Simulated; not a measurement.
**A correction line for B2PLYP/def2-TZVPP: vertical ionisation energy**

The vertical ionisation energy (cation less neutral) in eV of 7 molecular compounds of Zr: x at B2PLYP/def2-TZVPP, y at CCSD(T)/def2-TZVPP. Shapes, held fixed at every level: PBE0-D4/def2-TZVP. Flexible molecules stand in one conformer, not always the lowest. Programs: an electronic-structure code.

```
                                       molecule  x (eV)  y (eV)
C2H9IN2OZr (SMILES C[N](C)[Zr]([NH2])([OH])[I])    8.23    8.34
                                       Zr(SeH)4    9.07    9.28
C2H7ClFNSZr (SMILES C[N](C)[Zr]([F])([SH])[Cl])    9.15    9.25
                                  Zr(CH3)(OH)I2    9.42    9.63
                                      Zr(SH)3Cl    9.81       ?
    C3H5FO2Zr (SMILES C#[C][Zr]([OH])([F])[O]C)   10.10   10.20
     CH3BrF2OZr (SMILES C[O][Zr]([F])([F])[Br])   10.77   10.90
```

**Question.** Fit y = c + s·x to the known rows and predict y for Zr(SH)3Cl.

**Answer.** 
1. Means of the 6 rows: x = 9.4567, y = 9.600.
2. Σ(Δx)² = 3.8883, Σ(Δx·Δy) = 3.8689, so the slope is 3.8689/3.8883 = 0.99501.
3. Intercept: 9.600 − (0.99501) × 9.4567 = 0.190. The largest residual of the fit is 0.066.
4. Zr(SH)3Cl: 0.190 + 0.99501 × 9.81 = 9.95 eV.

CCSD(T)/def2-TZVPP gives 10.04 eV, so the prediction is off by -0.09 eV, more than the largest residual. Uncorrected, B2PLYP/def2-TZVPP misses it by -0.23 eV, and the other rows by 0.14 on average. The line removes about 60 % of this miss. Left out in turn, the other rows are missed by 0.06 eV on average, so much of the error is systematic among these molecules. Cations run unrestricted. For atoms past krypton def2 sets carry core potentials with scalar relativity. Relativity is left out for Br, Se. Outer-core shells of Br, I, Se, Zr are correlated, in sets that cover them unevenly.

Time and hardware: 14 timed runs behind this (inputs of 8 to 16 atoms) took 2.7 to 28 s of wall time each (median 9 s), on 2 to 4 threads of AMD EPYC 7R13 (where recorded), plus one NVIDIA H100 GPU for 12 of the runs. Launch command of the longest: `dft run in.yaml --threads 4 --pin off --events-out ev --progress --plain --max-ram 66560MiB --backend cuda --devices 0, --max-vram 37GiB`. Some hosts and some GPUs were shared, and the program was a development build.
